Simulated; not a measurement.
Reactions of CH5FSSn (`[CH3][SnH]([F])[SH]`).

Isolated molecules relaxed with PBE0-D4/def2-TZVP; ΔE leaves out vibrations. CCSD(T)/CBS is the MP2 limit (def2-TZVPP, def2-QZVPP) plus CCSD(T) − MP2 in def2-TZVPP, frozen cores. This one scheme is used for every species, atoms too. Open shells (•) are unrestricted, without spin–orbit coupling. Spin–orbit coupling would lower the free atoms: a little for C, F, S; strongly for Sn. def2 core potentials past Kr. For Br, Sn outer-core shells are correlated without core-valence functions, so the limit isn't a true one: a few kJ/mol of doubt a bond, and 10 to 20 or more in all where bonds break to atoms. Scalar relativity is left out up to krypton. Each species was taken in one conformer, which may not be the lowest.

Q: Order these by ΔE at CCSD(T)/CBS, lowest first. (Estimate.)
A. `[CH3][SnH]([F])[SH]` + H₂ → `[F][SnH2][SH]` + CH₄
B. `[CH3][SnH]([F])[SH]` + `CCO` → `CC[O][SnH]([CH3])[F]` + H₂S
C. `[CH3][SnH]([F])[SH]` → `FC[S][SnH3]`
D. `[CH3][SnH]([F])[SH]` + `CCOCN` → `CC[O][SnH]([CH3])[F]` + `NCS`
E. `[CH3][SnH]([F])[SH]` → C• + F• + 5 H• + S• + Sn•
F. `[CH3][SnH]([F])[SH]` → `F[CH2][SnH2][SH]`
G. `[CH3][SnH]([F])[SH]` + HBr → `[CH3][SnH]([F])[Br]` + H₂S
H. `[CH3][SnH]([F])[SH]` + `N=CS` → `C/N=C/S` + `[F][SnH2][SH]`

A: G (-0.47 eV), A (-0.25 eV), B (+0.36 eV), D (+0.46 eV), H (+0.68 eV), F (+1.99 eV), C (+2.13 eV), E (+30.15 eV).

Largest T1 diagnostic: 0.014, for `N=CS`.

Wall times of runs on species here (2 to 15 atoms): PBE0-D4/def2-TZVPP single point (15 runs), 0.05 to 9 s each on 2 to 4 threads, plus one NVIDIA H100 GPU for one of the runs; PBE0-D4/def2-TZVP vibrational analysis (11 runs), 0.15 s to 2.5 min each on 2 to 4 threads. They ran on various AMD EPYC and Arm Neoverse processors (where recorded). Some hosts and some GPUs were shared, and the program was a development build.
